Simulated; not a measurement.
One start relaxed at several levels (unnamed code in def2-TZVP with def2 ECPs; the program runs unrestricted): W(O)Cl3, multiplicity 2.

```xyz
5

W      0.3231    -0.0352     0.0638
O      1.5371    -0.7565    -0.8548
Cl     0.3955     0.9832     1.9248
Cl    -0.8577     1.3100    -1.3131
Cl    -1.3980    -1.5015     0.1793
```
Charge 0, spin multiplicity 2.

Bonds are judged by distance (1.2 times the sum of covalent radii, 1.32 for bridging hydrogen, 1.5 where pieces are held stiffly; atoms across a flat four-ring of two O, N, S or halogen bridges, and doubly bridged s-block atoms, are not joined).

The multiplicity alone is fixed; the levels may sit in different spatial states.

```tsv
level	first stationary point	lowering from it (kcal/mol)	final structure	point group	Cl–W bonds (Å)	O–W bonds (Å)	lowest mode (cm⁻¹)	rough cost (core-s, shared machine)
PBE	minimum	0.0	same bonds, four-coordinate with largest angles of 117° and 113°	Cs	2.267 to 2.276	1.700	69	200
r2SCAN	minimum	0.0	same bonds, four-coordinate with largest angles of 117° and 113°	Cs	2.261 to 2.269	1.689	58	600
B3LYP (VWN5)	minimum	0.0	same bonds, four-coordinate with largest angles of 117° and 112°	Cs	2.275 to 2.285	1.689	69	600
PBE0	minimum	0.0	same bonds, four-coordinate with largest angles of 117° and 113°	Cs	2.256 to 2.262	1.677	61	700
```

No other multiplicity that converged ends lower. Spin–orbit coupling is left out, which matters for heavy atoms.
PBE, B3LYP (VWN5): At the end point <S²> = 0.75.
r2SCAN, PBE0: At the end point <S²> = 0.76.
